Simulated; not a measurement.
# Two structures, one formula

The two ends of one reaction step of C2H8OSi, singlet (PBE0-D4/def2-TZVP).

A:

| atom | x (Å) | y (Å) | z (Å) |
| --- | --- | --- | --- |
| Si1 | 0.6530 | 0.9554 | -0.1973 |
| C2 | 0.0131 | -0.7887 | -0.0751 |
| C3 | -1.3891 | -0.8672 | 0.5239 |
| H4 | -2.1135 | -0.3096 | -0.0759 |
| H5 | -0.2527 | 1.7870 | -1.0449 |
| H6 | 0.6953 | 1.5922 | 1.1528 |
| O7 | 2.1656 | 0.8794 | -0.8567 |
| H8 | 0.7221 | -1.3698 | 0.5242 |
| H9 | 0.0300 | -1.2283 | -1.0780 |
| H10 | -1.7419 | -1.8995 | 0.5843 |
| H11 | -1.4173 | -0.4534 | 1.5354 |
| H12 | 2.6355 | 1.7023 | -0.9929 |

B:

Si1  (0.693, 1.245, -0.445)
C2  (-0.352, -1.936, 0.342)
C3  (-1.459, -1.242, 0.560)
H4  (-0.350, 1.579, 0.562)
H5  (0.083, 0.625, -1.642)
H6  (1.674, 0.318, 0.183)
O7  (1.439, 2.610, -1.001)
H8  (0.317, -2.210, 1.150)
H9  (-0.071, -2.260, -0.654)
H10  (-2.129, -0.969, -0.248)
H11  (-1.742, -0.920, 1.556)
H12  (1.898, 3.158, -0.363)
(Å)

Program: an electronic-structure code. Basis: def2-TZVPP. Cores are frozen in the correlated methods. B3LYP uses VWN-RPA correlation.

(1) Which structure is lower at CCSD(T), and by how much? (Judge from chemistry; the value comes from the calculation.)

No T1 diagnostic of these runs exceeds 0.011.

## Answers

(1) Computed: A, by 1.384 eV (electronic energy, against the other). By their contacts, A is C₂H₈OSi (CC[SiH2]O) and B is a complex of SiH₄O ([OH][SiH3]) + C₂H₄ (C=C).

All methods give the same order:

```json
{"method": "SPW92", "E(B) − E(A) (eV)": "1.759"}
{"method": "PBE-D4", "E(B) − E(A) (eV)": "1.478"}
{"method": "BLYP-D4", "E(B) − E(A) (eV)": "1.223"}
{"method": "r2SCAN-D4", "E(B) − E(A) (eV)": "1.510"}
{"method": "B97M-V", "E(B) − E(A) (eV)": "1.460"}
{"method": "PBE0-D4", "E(B) − E(A) (eV)": "1.587"}
{"method": "B3LYP-D4", "E(B) − E(A) (eV)": "1.336"}
{"method": "r2SCAN0-D4", "E(B) − E(A) (eV)": "1.588"}
{"method": "BHLYP-D4", "E(B) − E(A) (eV)": "1.429"}
{"method": "CAM-B3LYP-D4", "E(B) − E(A) (eV)": "1.428"}
{"method": "wB97X-V", "E(B) − E(A) (eV)": "1.523"}
{"method": "wB97M-V", "E(B) − E(A) (eV)": "1.452"}
{"method": "B2PLYP", "E(B) − E(A) (eV)": "1.364"}
{"method": "PBE-QIDH", "E(B) − E(A) (eV)": "1.627"}
{"method": "RPA on PBE", "E(B) − E(A) (eV)": "1.319"}
{"method": "HF", "E(B) − E(A) (eV)": "1.238"}
{"method": "MP2", "E(B) − E(A) (eV)": "1.495"}
{"method": "CCSD", "E(B) − E(A) (eV)": "1.395"}
{"method": "CCSD(T)", "E(B) − E(A) (eV)": "1.384"}
```

Labels in which every atom is bracketed show which atoms are joined, not bond orders.

For scale, one of the runs: CCSD(T)/def2-TZVPP, 247 basis functions, launched by `dft run in.yaml --threads 4 --pin off --events-out ev --progress --plain --max-ram 9574MiB`. The run took 110 s on 4 CPU threads of an Arm Neoverse V1 (shared host), with 5.1 GiB of host memory at its peak.
